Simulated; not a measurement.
Consider the ligand exchange at the Si–O bond: `C[SiH](O)O[SiH3]` + `BN` → `BN[SiH3]` + `C[SiH](O)O`.

Isolated molecules relaxed with PBE0-D4/def2-TZVP; ΔE leaves out vibrations. CCSD(T)/CBS is the MP2 limit (def2-TZVPP, def2-QZVPP) plus CCSD(T) − MP2 in def2-TZVPP, frozen cores. This one scheme is used for every species. Functionals use def2-TZVPP. One conformer a species, not always the lowest.

`C[SiH](O)O[SiH3]`:

Cartesian coordinates in Å:
```
C -0.756 0.310 1.741
Si -0.886 -0.557 0.114
O -0.224 -2.046 0.330
O -0.099 0.272 -1.058
Si 1.353 0.844 -1.540
H -1.313 -0.230 2.510
H -1.157 1.324 1.675
H 0.287 0.374 2.062
H -2.285 -0.681 -0.367
H -0.310 -2.682 -0.382
H 2.129 1.356 -0.378
H 1.126 1.949 -2.504
H 2.136 -0.232 -2.202
```

`BN`:

Cartesian coordinates in Å:
```
B 0.443 0.002 -0.520
N -0.455 -0.002 0.535
H 0.427 0.916 -1.293
H 1.211 -0.909 -0.631
H -0.497 -0.737 1.220
H -1.128 0.730 0.688
```

`BN[SiH3]`:

Cartesian coordinates in Å:
```
B 0.474 1.405 -0.479
N 0.248 0.394 0.460
Si -0.445 -1.178 0.153
H 0.176 1.213 -1.623
H 0.960 2.442 -0.127
H 0.513 0.595 1.415
H 0.512 -2.250 0.533
H -0.757 -1.255 -1.292
H -1.680 -1.366 0.960
```

`C[SiH](O)O`:

Z-matrix (Å, degrees):
```
C
Si 1 1.852
H 1 1.093 2 111.0
H 1 1.093 2 110.6 3 119.4
H 1 1.092 2 110.8 3 -120.4
O 2 1.647 1 105.2 3 -58.4
O 2 1.646 1 112.8 3 64.2
H 2 1.484 1 113.0 3 -179.4
H 6 0.958 2 117.2 1 -175.7
H 7 0.958 2 117.6 1 -54.3
```

```
         level  ΔE (kJ/mol)
     r2SCAN-D4         68.1
CCSD/CBS(def2)         67.8
```

(1) What does CCSD(T)/CBS give? (Best estimate.)

Largest T1 diagnostic among the species: 0.012.

Results:

(1) Computed: +66.2 kJ/mol. The listed levels differ from it by 1.9, 1.6 kJ/mol.

In def2-TZVPP, CCSD(T) changes the Hartree–Fock value by −10.5 kJ/mol (the triples alone add −1.5 kJ/mol) and MP2 changes it by −10.8 kJ/mol.

CCSD(T)/CBS has its own doubt, a few kJ/mol and more with outer-core shells, so smaller differences from it don't rank the levels.

Wall times of runs on species here (6 to 13 atoms): PBE0-D4/def2-TZVPP single point (4 runs), 0.65 to 2.9 s each on 2 to 4 threads, plus one NVIDIA H100 GPU for one of the runs; PBE0-D4/def2-TZVP vibrational analysis (3 runs), 9 s to 1.9 min each on 2 to 4 threads. They ran on AMD EPYC 7R13 or Arm Neoverse V2 (where recorded). Some hosts and some GPUs were shared, so the times are rough. The program was a development build.
